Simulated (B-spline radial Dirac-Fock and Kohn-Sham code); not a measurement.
## Core and valence levels of Fr³²⁺

System: francium as Fr³²⁺, [Kr] 4d10 4f9; nuclear rms radius 5.6951 fm (A = 223).

These are calculated numbers from a radial finite-basis atomic code; the model is relaxed Dirac-Fock hole states (ΔSCF) with Breit and QED corrections and a finite nucleus. Correlation and solid-state effects are left out. Energies are counted from the vacuum level.

All terms are in eV, carry their sign (relaxation lowers the binding energy) and add up to the binding energy; ⟨r⟩ is the mean radius of the orbital in the initial state.

| subshell | −ε (Koopmans) | relaxation | Breit | QED | binding energy | ⟨r⟩ (bohr) |
| --- | --- | --- | --- | --- | --- | --- |
| K | 102922.0 | -79.93 | -395.27 | -210.19 | ? | 0.015 |
| L1 | 19863.8 | -40.79 | -48.09 | -33.60 | 19741.3 | 0.061 |
| L2 | 19130.8 | -46.05 | -79.30 | -1.82 | 19003.6 | 0.050 |
| L3 | 16216.4 | -41.12 | -44.39 | -4.14 | 16126.8 | 0.060 |
| M1 | 5768.8 | -16.76 | -9.71 | -7.97 | 5734.4 | 0.159 |
| M2 | 5438.8 | -18.03 | -16.15 | -0.68 | 5404.0 | 0.150 |
| M3 | 4766.2 | -15.71 | -8.58 | -1.12 | 4740.8 | 0.167 |
| M4 | 4240.0 | -18.69 | -7.34 | 0.53 | 4214.5 | 0.145 |
| M5 | 4101.0 | -17.88 | -4.96 | 0.18 | 4078.3 | 0.150 |
| N1 | 2171.3 | -3.47 | -2.61 | -2.21 | 2163.0 | 0.342 |
| N2 | 2023.3 | -3.60 | -4.22 | -0.18 | 2015.3 | 0.340 |
| N3 | 1838.9 | -2.86 | -2.13 | -0.31 | 1833.6 | 0.369 |
| N4 | 1599.2 | -3.11 | -1.64 | 0.13 | 1594.6 | 0.364 |
| N5 | 1563.3 | -2.87 | -1.02 | 0.04 | 1559.4 | 0.373 |
| N6,7 | 1259.7 | -3.37 | -0.21 | 0.09 | 1256.2 | 0.357 |

Task: Which binding energy belongs in the row of K?

Result: 102236.6 eV, the sum of the terms in that row (to rounding).

For the deepest level, K (1s), the Breit terms make up -0.387 % of the binding energy, QED -0.206 % and orbital relaxation -0.078 %.

Spin-orbit splittings: 2p 2876.8 eV, 3p 663.1 eV, 3d 136.2 eV, 4p 181.8 eV, 4d 35.12 eV.

Going to the tabulated ground configuration of the next ion removes an electron from N6,7 (4f), computed at 1256.2 eV. NIST lists 1250 ± 60 eV as the ionisation energy of this species (theoretical), -6.22 eV from the computed value, within the stated uncertainty.
